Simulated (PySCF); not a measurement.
NICS in rings of unrelated molecules.

NICS = −σ at a ghost point: NICS(0) at the centroid of the ring atoms, NICS(1) 1 Å to either side along the normal of their mean plane, zz for the tensor component along that normal. Level: GIAO PBE0/pcSseg-1 (PySCF, non-relativistic, gas phase) on the GFN2-xTB geometries, one conformer each. Atom numbers follow the mapped SMILES.

Task: Order these rings by mean NICS(1)zz, lowest (most negative) first (ppm).
A. ring C2–C3–S4–C5–C7 in `[F:1][c:2]1[cH:3][s:4][c:5]([S-:6])[cH:7]1` (charge -1)
B. ring C3–C4–C5–C6–C7–C8 in `[N:1]#[C:2][c:3]1[cH:4][cH:5][c:6]2[c:7]([cH:8]1)[C@H:9]([F:10])[CH2:11][CH2:12]2`
C. ring C2–P3–P4–C5–P6 in `[CH3:1][c:2]1[p:3][p:4][cH:5][p-:6]1` (charge -1)
D. ring N2–C3–C4–N5–P7 in `[CH3:1][N:2]1[CH:3]=[CH:4][N:5]([CH3:6])[PH:7]1=[S:8]`
E. ring C4–C5–C6 in `[CH2:1]1[CH2:2][PH+:3]([CH:4]2[CH2:5][CH2:6]2)[CH2:7][CH2:8][O:9]1` (charge +1)
F. ring C5–C6–C7–C8 in `[PH2:1][CH2:2][CH2:3][PH:4][CH:5]1[CH2:6][CH2:7][CH2:8]1`
G. ring P2–C4–C5–P6–C7–C8 in `[CH2:1]=[P:2]1([CH3:3])[CH2:4][CH2:5][PH:6][CH2:7][CH2:8]1`

Result: C (-29.3), B (-26.7), E (-23.6), A (-15.3), D (-3.2), G (3.5), F (4.7).

| SMILES | ring | NICS(0) | NICS(1) | NICS(1)zz | HOMA | rms pucker (Å) | ring atoms with four or more neighbours |
| --- | --- | --- | --- | --- | --- | --- | --- |
| Cc1ppc[p-]1 | 5-membered ring with 3 P; formal bonds all aromatic | -11.7 | -12.2 | -29.3 | – | 0.00 | 0 |
| N#Cc1ccc2c(c1)[C@H](F)CC2 | 6-membered carbocycle; formal bonds all aromatic | -8.8 | -11.2 | -26.7 | 0.98 | 0.00 | 0 |
| C1C[PH+](C2CC2)CCO1 | 3-membered carbocycle; formal bonds all single | -44.4 | -8.6 | -23.6 | – | 0.00 | 3 |
| Fc1csc([S-])c1 | 5-membered ring with S; formal bonds all aromatic | -11.7 | -7.8 | -15.3 | 0.63 | 0.00 | 0 |
| CN1C=CN(C)[PH]1=S | 5-membered ring with 2 N and P; formal bonds 1 double, 4 single | -6.8 | -3.2 | -3.2 | – | 0.01 | 1 |
| C=P1(C)CCPCC1 | 6-membered ring with 2 P; formal bonds all single | -1.9 | -2.1 | 3.5 | – | 0.26 | 5 |
| PCCPC1CCC1 | 4-membered carbocycle; formal bonds all single | 0.1 | -0.3 | 4.7 | – | 0.09 | 4 |

NICS(0) gives another order. The isotropic NICS(1) gives the same order. HOMA uses Krygowski's 1993 parameters; it is left out where a ring has a four-coordinate atom, a triple bond, no multiple bond or a kind of bond without parameters. NICS(1) and NICS(1)zz are means over the two faces.

Run times: 7 timed runs behind this (PBE0/pcSseg-1 NMR shielding; inputs of 9 to 23 atoms) took 15 s to 2.7 min of wall time each (median 53 s), on one thread of various Arm Neoverse and Intel Xeon processors (where recorded). Some machines were shared with other jobs, which can slow a run.
